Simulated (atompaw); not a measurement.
## Varying the PAW (atompaw) potential for Mn

Base potential:

atompaw 4.2.0.5 input, output lines left out:

```
Mn 25
LDA-PW scalarrelativistic loggrid 1500 logderivrange -3 5 201
4 4 3 0 0 0
4 0 1.5
4 1 0.5
3 2 5
0 0 0
c
c
c
v
c
c
v
v
2
3.00 2.65 2.65 1.85
y
0.5
n
y
0.65
n
y
-0.2
n
custom rrkj vanderbiltortho sinc
3 0 troulliermartins
3.00
3.00
3.00
3.00
1.45
1.45
```

Cutoffs, loose and tight: the cutoffs (Ry, on a coarse ladder) from which the occupation-weighted sum of valence levels, in a spherical-Bessel basis at the reference potential, stays within 10 and 1 mRy of its value at 400 Ry. They see the waves, projectors and local potential, not the compensation charge or the core. A dash means not determined.

A true bound ghost makes a file unfit for plane-wave use even where its test errors are small: the radial tests pick states by their node count and pass the ghost by.

| change | outcome | cutoff, loose | cutoff, tight | bound ghosts |
| --- | --- | --- | --- | --- |
| base | generated | 50 Ry | 80 Ry | none |
| local potential troulliermartins scheme with l = 3 at 0 Ry, radius 1.26 bohr | failed: atompaw: The overlap operator has at least one negative eigenvalue! | – | – | – |
| local potential troulliermartins scheme with l = 3 at 0 Ry, radius 1.48 bohr | failed: atompaw: The overlap operator has at least one negative eigenvalue! | – | – | – |
| local potential troulliermartins scheme with l = 3 at 0 Ry, radius 1.60 bohr | generated | 50 Ry | 80 Ry | s |
| local potential troulliermartins scheme with l = 3 at 0 Ry, radius 2.00 bohr | generated | 50 Ry | 80 Ry | s |
| local potential troulliermartins scheme with l = 3 at 0 Ry, radius 2.24 bohr | generated | 50 Ry | 80 Ry | none |
| local potential troulliermartins scheme with l = 3 at 0 Ry, radius 2.42 bohr | generated | 50 Ry | 80 Ry | none |
| local potential troulliermartins scheme with l = 3 at 0 Ry, radius 2.56 bohr | generated | 50 Ry | 80 Ry | none |
| local potential troulliermartins scheme with l = 3 at 0 Ry, radius 2.74 bohr | generated | 50 Ry | 80 Ry | none |
| local potential troulliermartins scheme with l = 3 at 0 Ry, radius 2.90 bohr | generated | 50 Ry | 80 Ry | none |

Q: What comes out with this change to the base: local potential troulliermartins scheme with l = 3 at 0 Ry, radius 1.80 bohr?

A: outcome: generated; cutoff, loose: 60 Ry; cutoff, tight: 80 Ry; bound ghosts: s.

Reading the sweep of the r_vloc (base included, trends over the rows without a ghost): The loose cutoff stays near 50 Ry. Bound ghosts are found at 1.6, 1.8, 2 bohr. The generation fails at 1.26, 1.48 bohr.

Run times: 11 timed runs behind this (2 unconverged or failed) lasted 11 to 15 s of wall time each (median 12 s), on one thread (processor not recorded).
